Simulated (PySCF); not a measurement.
**Atomic charges against the basis set**

Ge₂H₆.
Cartesian coordinates in Å at the PBE0-D3(BJ)/def2-SVP level; atoms count from 1:
```
atom  x, y, z in Å
Ge1   -1.203    0.119   -0.024
Ge2    1.208   -0.112    0.012
H3    -1.806   -0.761   -1.135
H4    -1.599    1.583   -0.287
H5    -1.800   -0.317    1.326
H6     1.600   -1.510    0.524
H7     1.834    0.946    0.939
H8     1.784    0.071   -1.404
```

PBE0 throughout (PySCF), one geometry, spherical d and f functions. Isolated species at its PBE0-D3(BJ)/def2-SVP geometry, gas phase. The calculation is non-relativistic, for germanium too. Atoms taken as equivalent share a column and are averaged.

Mulliken charges (e):

```csv
basis,functions,Ge1/Ge2,H3 (×6)
STO-3G,42,+0.215,-0.072
6-31G,66,+0.164,-0.054
6-31G*,76,-0.123,+0.041
cc-pVDZ,84,+0.091,-0.030
def2-SVP,94,+0.142,-0.047
pcSseg-1,112,-0.019,+0.006
def2-TZVP,132,-0.047,+0.016
```

IAO charges (e):

```csv
basis,functions,Ge1/Ge2,H3 (×6)
STO-3G,42,+0.374,-0.125
6-31G,66,+0.158,-0.053
6-31G*,76,+0.172,-0.057
cc-pVDZ,84,+0.198,-0.066
def2-SVP,94,+0.206,-0.069
pcSseg-1,112,+0.199,-0.066
def2-TZVP,132,+0.208,-0.069
```

Task: Which scheme is steadiest as the basis changes?

Result: Largest range over the bases for any column: IAO 0.22 e, Mulliken 0.34 e. IAO charges move least and Mulliken charges most, counted in e. Without the minimal STO-3G basis the ranges are IAO 0.05, Mulliken 0.29 e.

Task: How much do the charges still move between the two largest bases, pcSseg-1 and def2-TZVP?

Result: At most, over all atoms: Mulliken 0.027 e, IAO 0.009 e.

Task: What do the same runs give for the total energy and the frontier levels?

Result: 
| basis | energy (Eh) | HOMO (eV) | LUMO (eV) |
| --- | --- | --- | --- |
| STO-3G | -4109.3073 | -5.22 | 6.09 |
| 6-31G | -4156.3448 | -8.20 | 0.41 |
| 6-31G* | -4156.4962 | -8.10 | 0.42 |
| cc-pVDZ | -4157.0065 | -8.15 | 0.51 |
| def2-SVP | -4156.5480 | -8.19 | 0.73 |
| pcSseg-1 | -4156.6320 | -8.31 | 0.48 |
| def2-TZVP | -4157.0725 | -8.20 | 0.37 |

Wall-clock times with 8 atoms in the input: PBE0/STO-3G NMR shielding, 2.4 s; PBE0/6-31G NMR shielding, 4.4 s; PBE0/6-31G* NMR shielding, 5 s; PBE0/def2-SVP NMR shielding, 5.4 s; PBE0/cc-pVDZ NMR shielding, 5.9 s; PBE0/pcSseg-1 NMR shielding, 6.3 s; PBE0/def2-TZVP NMR shielding, 10 s. They ran on one thread (processor not recorded). Each time covers all that its run computed.
